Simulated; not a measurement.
`FB1NC1F`, 7 atoms. Total charge 0; spin multiplicity 1. All runs use 2 threads of an Arm Neoverse V1 on a shared host. Correlated methods freeze the cores.

Task: Give the basis size and wall time and peak host memory of each of these runs. RKS PBE0-D4/def2-QZVPP energy; RKS CAM-B3LYP-D4/def2-TZVPP energy; RHF-MP2/def2-QZVPP energy; RKS ωB97M-V/def2-SVP energy; RKS PBE0-D4/def2-SVP energy; RKS PBE0-D4/def2-TZVP frequencies; direct RPA on PBE orbitals/def2-TZVPP energy; RKS PBE0-D4/def2-TZVP relaxation (9 steps); RKS B2PLYP (frozen core)/def2-TZVPP energy; RHF-CCSD(T)/def2-TZVPP energy; RKS BHLYP-D4/def2-TZVPP energy; RKS ωB97M-V/def2-QZVPP energy. (Estimate.)

Result: The calculation gave: Other jobs shared the machine, so times are rough.

| level | job | functions | wall time | peak host memory (GiB) |
| --- | --- | --- | --- | --- |
| RKS PBE0-D4/def2-SVP | energy | 80 | 1 s | 0.35 |
| RKS BHLYP-D4/def2-TZVPP | energy | 183 | 2.6 s | 0.35 |
| RKS CAM-B3LYP-D4/def2-TZVPP | energy | 183 | 2.9 s | 0.39 |
| RKS ωB97M-V/def2-SVP | energy | 80 | 4 s | 0.35 |
| direct RPA on PBE orbitals/def2-TZVPP | energy | 183 | 4.3 s | 0.35 |
| RKS B2PLYP (frozen core)/def2-TZVPP | energy | 183 | 4.9 s | 0.38 |
| RKS PBE0-D4/def2-QZVPP | energy | 345 | 6.5 s | 0.93 |
| RHF-MP2/def2-QZVPP | energy | 345 | 16 s | 1.4 |
| RKS ωB97M-V/def2-QZVPP | energy | 345 | 16 s | 1.1 |
| RKS PBE0-D4/def2-TZVP | relaxation (9 steps) | 167 | 32 s | 0.31 |
| RHF-CCSD(T)/def2-TZVPP | energy | 183 | 73 s | 2 |
| RKS PBE0-D4/def2-TZVP | frequencies | 167 | 89 s | 0.35 |
